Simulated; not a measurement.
Values are calculated unless marked as measured or tabulated.
Tc VI, 38 electrons, occupied as [Kr] 4d1 5p1 (not the ground configuration).

Level of theory: scalar-relativistic Kohn-Sham, PBE, spin-polarised, spherical densities, finite nucleus; open shells are filled with parallel spins first (spin-orbit coupling, left out, can overturn this in heavy ions); Fermi nuclear charge, rms radius 4.4112 fm (a radial shooting solver on a logarithmic mesh with Libxc functionals).

Energy parts (hartree):
part                        energy
total                  -4279.12704
kinetic                 4418.82179
electron-nucleus      -10212.54986
Hartree                 1640.45651
exchange-correlation    -125.85548

Orbitals (lengths in bohr, moments of r in powers of bohr; <r^-3> diverges for s and p1/2):
| orbital | occ. | eigenvalue (hartree) | <r^-3> |
|---|---|---|---|
| 1s up | 1 | -769.5787 | - |
| 1s down | 1 | -769.5772 | - |
| 2s up | 1 | -112.1471 | - |
| 2s down | 1 | -112.1391 | - |
| 2p up | 3 | -100.6559 | 2768 |
| 2p down | 3 | -100.6492 | 2769 |
| 3s up | 1 | -21.74566 | - |
| 3s down | 1 | -21.74029 | - |
| 3p up | 3 | -17.97383 | 469.1 |
| 3p down | 3 | -17.96770 | 469.1 |
| 3d up | 5 | -11.87690 | 62.89 |
| 3d down | 5 | -11.86827 | 62.89 |
| 4s up | 1 | -5.24067 | - |
| 4s down | 1 | -5.19614 | - |
| 4p up | 3 | -4.16291 | 78.16 |
| 4p down | 3 | -4.11507 | 78.77 |
| 4d up | 1 | -2.56818 | 7.623 |
| 4d down | 0 | -2.51426 | 7.717 |
| 5p up | 1 | -1.61741 | 17.72 |
| 5p down | 0 | -1.54313 | 18.33 |

The highest occupied level is 5p up at -44.012 eV. The configuration is held as typed, so some empty levels lie below it. The electron density at the nucleus is 1.023e+05 e/bohr^3 (large components only).

Run time: the run behind this took 0.2 s on one thread (processor not recorded).
